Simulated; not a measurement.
Mo₃H₆S₈ was relaxed with r2SCAN-D4 (def2-SVP) in these states: charge +1 doublet, charge -1 doublet, neutral singlet, neutral triplet. The geometries follow in no particular order.

In the def2 sets Mo takes a core potential; there is no spin–orbit coupling.

A:

Cartesian coordinates in Å:
```
Mo -0.703 -0.834 0.827
Mo 1.227 -0.936 -0.582
Mo 0.114 1.880 -0.268
S -2.249 -1.697 -0.338
S 2.122 1.127 -0.957
S -0.004 -2.236 2.505
S -1.253 1.359 1.707
S 0.443 -1.780 -2.526
S 2.714 -2.310 0.455
S -1.153 2.278 -2.104
S 0.584 3.861 0.752
H -1.236 -2.631 2.930
H -2.481 1.468 1.129
H -0.841 -2.111 -2.125
H 2.032 -2.907 1.479
H -0.784 1.114 -2.721
H 1.468 4.353 -0.162
```

B:

```csv
atom,x (Å),y (Å),z (Å)
Mo1,-0.456,0.854,-0.498
Mo2,-0.301,-1.620,-0.784
Mo3,0.744,-0.372,1.323
S4,0.911,1.598,-2.026
S5,0.239,-2.633,1.192
S6,-2.815,1.259,-0.444
S7,0.228,2.130,1.513
S8,1.296,-1.820,-2.407
S9,-2.476,-2.033,-1.493
S10,2.968,-0.043,0.747
S11,0.000,-0.244,3.584
H12,-2.705,2.349,-1.247
H13,1.341,2.676,0.956
H14,1.491,-0.446,-2.577
H15,-3.119,-0.830,-1.355
H16,2.768,0.740,-0.358
H17,-0.114,-1.565,3.874
```

C:

Cartesian coordinates in Å:
```
Mo -0.711 0.914 -0.585
Mo -1.087 -0.390 1.308
Mo 1.875 -0.477 0.357
S -1.542 -0.209 -2.218
S 0.884 -1.052 2.319
S -1.971 2.773 -0.033
S 1.621 1.612 -0.879
S -2.208 -2.149 0.455
S -2.350 0.877 2.755
S 1.750 -2.219 -1.133
S 4.205 -0.357 0.500
H -2.084 3.245 -1.304
H 1.794 1.125 -2.137
H -2.248 -1.716 -0.886
H -2.788 1.947 2.034
H 0.405 -2.263 -1.342
H 4.454 -1.661 0.789
```

D:

```xyz
17

Mo    1.1375   -0.3586   -0.2708
Mo   -0.1612    0.4738    1.6390
Mo   -1.4437   -0.0988   -0.7816
S     2.1547    1.3799   -0.9992
S    -2.3603    0.0747    1.3055
S     2.4124   -1.9980    0.8275
S     0.0408   -1.7376   -1.9858
S     0.2648    2.7084    1.5861
S     0.7087   -0.6591    3.4420
S    -1.7462    1.8617   -1.9066
S    -3.0296   -1.6161   -1.5077
H     3.4925   -1.8377    0.0166
H     0.4552   -0.8642   -2.9419
H     1.1941    2.6867    0.5474
H     1.8190   -1.2875    2.9468
H    -0.8179    2.4879   -1.1206
H    -4.1207   -1.2155   -0.7966
```

Task: Judge from the bond lengths which geometry belongs to which state (an estimate).

Result: A is the charge +1 doublet (Mo1–Mo3 3.039 Å, Mo2–Mo3 3.044 Å, Mo1–Mo2 2.392 Å); B is the charge -1 doublet (Mo1–Mo3 2.502 Å, Mo2–Mo3 2.662 Å, Mo1–Mo2 2.495 Å); C is the neutral triplet (Mo1–Mo3 3.083 Å, Mo2–Mo3 3.112 Å, Mo1–Mo2 2.329 Å); D is the neutral singlet (Mo1–Mo3 2.644 Å, Mo2–Mo3 2.799 Å, Mo1–Mo2 2.455 Å).

The restricted singlet is unstable towards broken spin symmetry in Hartree–Fock (as tested in another run); at r2SCAN-D4/def2-SVP this wasn't settled.

Time and hardware: 4 timed runs behind this (r2SCAN-D4/def2-SVP relaxation; inputs of 17 atoms) took 38 s to 2 min of wall time each, on one NVIDIA H100 GPU, with 2 threads of AMD EPYC 7R13. Launch command: `dft run in.yaml --threads 2 --pin off --events-out ev --progress --plain --max-ram 32768MiB --backend cuda --devices 0, --max-vram 18GiB`. The hosts and some GPUs were shared, and the program was a development build.
